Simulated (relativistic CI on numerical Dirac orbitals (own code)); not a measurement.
# Cm V: q coefficients and field-shift factors

Calculated at this level of theory: Dirac-Coulomb-Breit CI, orbitals from a KLI potential per configuration, valence Slater integrals scaled by 0.85, P86 correlation energy added to each configuration, derivatives by finite differences, QED left out (own radial code, finite nucleus).

Configuration list (outside the closed core [Rn]): 5f6, 5f5 7s, 5f4 7s2. The list is cut by size and lacks configurations that can hold low levels.

With x = (α/α₀)² − 1 an excitation energy changes as ω = ω₀ + qx; K = 2q/ω₀ is the relative enhancement. Terms are leading LS components, so labels can repeat. The field-shift factor is F = δν/δ⟨r²⟩ for the transition from the lowest level.

Lowest level 5f6 7F_0.

```tsv
Level	ω₀ (cm⁻¹)	q (cm⁻¹)	F (GHz/fm²)
5f6 7F_1	3364.5	6407	2.5
5f6 7F_2	6571.7	10680	4.31
5f6 7F_3	9328.6	13250	5.53
5f6 7F_4	11680.8	14740	6.37
5f6 7F_5	13596.5	15230	6.82
5f6 7F_0	14740.0	7876	4.98
5f6 7F_6	14742.1	13350	6.45
5f6 5D_1	20330.3	11580	7.06
5f6 5L_6	22149.7	5436	5.53
5f6 5D_2	25561.3	13680	8.59
5f6 5G_2	26058.5	5859	6.35
5f6 5L_7	27128.6	10120	7.79
5f6 5H_3	27132.6	7173	6.9
```

At this charge configurations can still be misplaced by up to about 7 % of their energy. Levels and lines within the n = 5 or 6 shells can be off by up to 10 % or somewhat more, and those that change n by about 2 %, since core polarisation is missing.

Which transition from the lowest level has the largest |K|?

5f6 7F_1 at 3364.5 cm⁻¹, K = 3.81.
